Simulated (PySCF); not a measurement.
# Computed structure and properties of Cs2H2

System: Cs2H2 (singlet); start: template (D2h). Method: PySCF 2.14.0, RKS PBE, Cs def2-SVP with ECP46, H def2-SVP; non-relativistic Hamiltonian with scalar-relativistic core potentials where named; density fitting; no spin-orbit coupling.

Input of the relaxation:

```python
mol = gto.M(atom='''
Cs     0.00000    -0.00000     2.06720
Cs    -0.00000     0.00000    -2.06720
H      1.76780    -0.00000    -0.00000
H     -1.76780     0.00000     0.00000''',
    basis={'Cs': 'def2-SVP', 'H': 'def2-SVP'},
    ecp={'Cs': 'def2-SVP'},
    charge=0, spin=0)
mf = dft.RKS(mol, xc='PBE')
mf.grids.atom_grid = (50, 194)
mf = mf.density_fit()  # fitting sets: Cs def2-universal-JKFIT, H def2-universal-JKFIT
mf.conv_tol = 1e-08; mf.max_cycle = 55
mf.kernel(dm0)  # dm0: converged density of the start geometry
# quasi-Newton relaxation in Cartesian coordinates to a largest gradient under 0.00045 Eh/bohr, steps kept in the point group
```

Run from Python with OMP_NUM_THREADS=2; the lines above give its settings. Where DIIS fails, smearing, a level shift and second-order steps follow.
It took 7.6 s on 2 threads of AMD EPYC 7B13 (Zen 3) (shared host), from the converged density of the start.

Course of the relaxation:

```csv
step,energy above end (eV),largest force component within the symmetry (eV/Å)
0,0.0269,0.265
1,0.0217,0.238
2,0.0015,0.052
3,0.0010,0.026
4,0.0008,0.018
5,0.0004,0.014
6,0.0001,0.008
7,0.0000,0.003
```

Relaxed geometry (D2h):

```xyz
4

Cs    0.0000    0.0000    2.1275
Cs    0.0000    0.0000   -2.1275
H     1.8367    0.0000    0.0000
H    -1.8367    0.0000    0.0000
```

```json
{"contact": "Cs1–H3 (H)", "Å": "2.811"}
{"contact": "Cs1–H4 (H)", "Å": "2.811"}
```

On the finer grid (75, 302):

```json
{
 "HOMO": "-3.06 eV",
 "LUMO": "-0.95 eV",
 "Dipole about the centre of mass": "0.00 D",
 "Set of Mulliken populations of Cs1 outside the core potential": "s 2.29, p 6.09, d 0.25",
 "D3(BJ) dispersion energy (not in the energies)": "-0.044 eV"
}
```

```tsv
atom	Mulliken (e)	Löwdin (e)	spin (e)
Cs1	0.37	0.21	0.00
Cs2	0.37	0.21	0.00
H3	-0.37	-0.21	0.00
H4	-0.37	-0.21	0.00
```

On the grid (50, 194), as all that follows. Harmonic modes: a minimum; lowest 69 cm⁻¹ (negative: unstable), highest 722 cm⁻¹, zero-point energy 0.177 eV.

Taking off one H (charge -1, singlet; the rest: singlet) in vacuum, both parts rigid, costs 6.50 eV; the small basis without counterpoise inflates it. Most of it is the attraction of opposite charges; other ways to part are cheaper, and one spin state was tried for the rest.

Rigid scan of H along the line from its metal:

distance to H3 (Å), energy (eV) and a bar:
```
     2.51      0.088 ####
     2.61      0.035 ##
     2.71      0.008 
     2.81      0.000 
     2.91      0.007 
     3.01      0.026 #
     3.21      0.085 ####
     3.51      0.205 ##########
     3.91      0.384 ###################
     4.41      0.620 ##############################
```

One start shape was tried, so this needn't be the lowest isomer.
